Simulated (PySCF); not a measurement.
C2H2F3O2, charge +1, singlet, at a GFN2-xTB geometry. Base run: TPSS/6-31G (PySCF).

The PySCF input:
```python
from pyscf import gto, scf, dft

mol = gto.M(
    atom='''
O     1.60853260   -0.88459897    0.02028416
C     0.90805593    0.14957858   -0.08119017
O     1.25456321    1.33780754   -0.27055162
C    -0.66666345   -0.09815298    0.05643252
F    -1.30533713    1.03736901   -0.08535804
F    -0.89868137   -0.60744521    1.24860373
F    -1.03378219   -0.94934942   -0.87846494
H     2.59287415   -0.88028630   -0.04247575
H     2.19421086    1.62089485   -0.36986561
''',
    basis='6-31g',
    charge=1,
    verbose=4,
)

mf = dft.RKS(mol)
mf.xc = 'tpss'
mf.kernel()
```

Variants of this job, named by their change:

| change | ΔE vs base (kcal/mol) | <S^2> | SCF cycles | outcome |
|---|---|---|---|---|
| base | 0.000 | 0.000 | 11 | converged |
| charge = 0; multiplicity = 2; reference = restricted open-shell | -131.5 | 0.750 | 11 | converged |
| charge = 2; multiplicity = 2 | 434.8 | 0.752 | 31 | converged |
| charge = 2; multiplicity = 4 | 561.8 | 3.757 | 19 | converged |
| charge = 1; multiplicity = 3 | - | - | 50 | not converged |
| charge = 3; multiplicity = 1 | - | - | 50 | not converged |
| charge = 2; multiplicity = 2; reference = restricted open-shell | - | - | 50 | not converged |
| charge = 1; multiplicity = 5 | 338.7 | 6.004 | 16 | converged |
| charge = 2; multiplicity = 4; reference = restricted open-shell | - | - | 50 | not converged |
| reference = unrestricted | 0.000 | 0.000 | 10 | converged |
| charge = 0; multiplicity = 2 | -132.1 | 0.753 | 11 | converged |

Open shells are given as the SCF converged; they aren't shown to be the lowest states, and a large step between rows can be another state.

All states are at the same geometry, so the differences are vertical. Another spin state of an ion may lie lower. Anions depend strongly on diffuse functions, and one that lies above the neutral species isn't bound at this level. A row whose <S^2> is well above S(S+1) is a mixture of spin states.
